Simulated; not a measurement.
The numbers below are computed, except where a source is named.
Th4+, 86 electrons, occupied as [Rn].

Code: a radial shooting solver on a logarithmic mesh with Libxc functionals. Model: non-relativistic Kohn-Sham, r2SCAN, spin-polarised, spherical densities, point nucleus; meta-GGA in the generalised Kohn-Sham scheme; relativity is left out, which matters for an element this heavy.

Energy parts (hartree):
total: -24361.8286
kinetic: 24356.8993
electron-nucleus: -57676.0328
Hartree: 9376.5549
exchange-correlation: -419.2500

Orbitals (lengths in bohr, moments of r in powers of bohr; r(max) is where P^2 peaks; r(90%) holds 90 % of the orbital's charge):
[
 {"orbital": "1s", "occ.": "2", "eigenvalue (hartree)": "-3531.402", "r(max)": "0.01116", "r(90%)": "0.0299"},
 {"orbital": "2s", "occ.": "2", "eigenvalue (hartree)": "-611.6398", "r(max)": "0.06039", "r(90%)": "0.108"},
 {"orbital": "2p", "occ.": "6", "eigenvalue (hartree)": "-591.0453", "r(max)": "0.04678", "r(90%)": "0.0957"},
 {"orbital": "3s", "occ.": "2", "eigenvalue (hartree)": "-154.2073", "r(max)": "0.1634", "r(90%)": "0.256"},
 {"orbital": "3p", "occ.": "6", "eigenvalue (hartree)": "-144.2180", "r(max)": "0.1532", "r(90%)": "0.248"},
 {"orbital": "3d", "occ.": "10", "eigenvalue (hartree)": "-125.5878", "r(max)": "0.1197", "r(90%)": "0.223"},
 {"orbital": "4s", "occ.": "2", "eigenvalue (hartree)": "-39.57593", "r(max)": "0.3574", "r(90%)": "0.535"},
 {"orbital": "4p", "occ.": "6", "eigenvalue (hartree)": "-34.97935", "r(max)": "0.3545", "r(90%)": "0.541"},
 {"orbital": "4d", "occ.": "10", "eigenvalue (hartree)": "-26.44431", "r(max)": "0.3428", "r(90%)": "0.551"},
 {"orbital": "4f", "occ.": "14", "eigenvalue (hartree)": "-14.71423", "r(max)": "0.2937", "r(90%)": "0.563"},
 {"orbital": "5s", "occ.": "2", "eigenvalue (hartree)": "-9.66802", "r(max)": "0.7431", "r(90%)": "1.11"},
 {"orbital": "5p", "occ.": "6", "eigenvalue (hartree)": "-7.91793", "r(max)": "0.7679", "r(90%)": "1.16"},
 {"orbital": "5d", "occ.": "10", "eigenvalue (hartree)": "-4.88241", "r(max)": "0.8312", "r(90%)": "1.33"},
 {"orbital": "6s", "occ.": "2", "eigenvalue (hartree)": "-2.51826", "r(max)": "1.585", "r(90%)": "2.40"},
 {"orbital": "6p", "occ.": "6", "eigenvalue (hartree)": "-1.99890", "r(max)": "1.719", "r(90%)": "2.64"}
]

The highest occupied level is 6p at -54.393 eV. Summed over all electrons, <r^2> = 50.72 bohr^2, which gives a Langevin (diamagnetic) susceptibility term of -40.2 x 10^-6 cm^3/mol. The electron density at the nucleus is 5.257e+05 e/bohr^3.

The run behind this needed 0.39 s on one thread (processor not recorded).
